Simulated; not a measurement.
Sg II, 105 electrons, occupied as 1s(up 1, down 1) 2s2 2p6 3s2 3p6 3d10 4s2 4p6 4d10 4f14 5s2 5p6 5d10 5f14 6s2 6p6 6d3 7s2. All-electron calculation, scalar-relativistic Kohn-Sham, LDA (Slater exchange, Perdew-Wang correlation), spin-polarised, spherical densities, point nucleus; open shells are filled with parallel spins first (spin-orbit coupling, left out, can overturn this in heavy ions). Program: a radial shooting solver on a logarithmic mesh with Libxc functionals. Some entries of the table are withheld. Estimate them.

orbital  occ.  eigenvalue (eV)  <r^2> (bohr^2)
1s down     1        -166421.9       0.0001688
1s up       1        -166421.9       0.0001688
2s up       1        -32997.29        0.002476
2s down     1        -32997.22        0.002476
2p up       3        -25602.08        0.002456
2p down     3        -25602.02        0.002456
3s up       1        -8701.568         0.01601
3s down     1        -8701.543         0.01601
3p up       3        -6714.399         0.01855
3p down     3        -6714.373         0.01855
3d up       5        -5387.960         0.01570
3d down     5        -5387.917         0.01570
4s up       1        -2406.395         0.07199
4s down     1        -2406.343         0.07199
4p up       3        -1763.068         0.08887
4p down     3        -1763.017         0.08886
4d up       5        -1257.958         0.09581
4d down     5        -1257.900         0.09581
4f up       7        -767.0953         0.08826
4f down     7        -767.0411         0.08825
5s up       1        -591.4648          0.2844
5s down     1        -591.3522          0.2844
5p up       3        -380.8627          0.3767
5p down     3        -380.7576          0.3767
5d up       5        -202.2245          0.4969
5d down     5        -202.1035          0.4965
6s up       1        -101.0007           1.297
6s down     1        -100.3678           1.287
6p up       3         -50.0977             (1)
6p down     3         -48.9311             (2)
5f up       7         -39.0319          0.8879
5f down     7         -38.6920          0.8765
7s up       1              (3)           8.431
7s down     1              (4)           8.896
6d up       3              (5)           5.318
6d down     0              (6)           5.577

Answer. 
(1) 6p up <r^2> (bohr^2): 2.106
(2) 6p down <r^2> (bohr^2): 2.083
(3) 7s up eigenvalue (eV): -15.0519
(4) 7s down eigenvalue (eV): -13.7588
(5) 6d up eigenvalue (eV): -12.7062
(6) 6d down eigenvalue (eV): -11.1850

Run time: the run behind this took 0.51 s of wall time on one thread (processor not recorded).
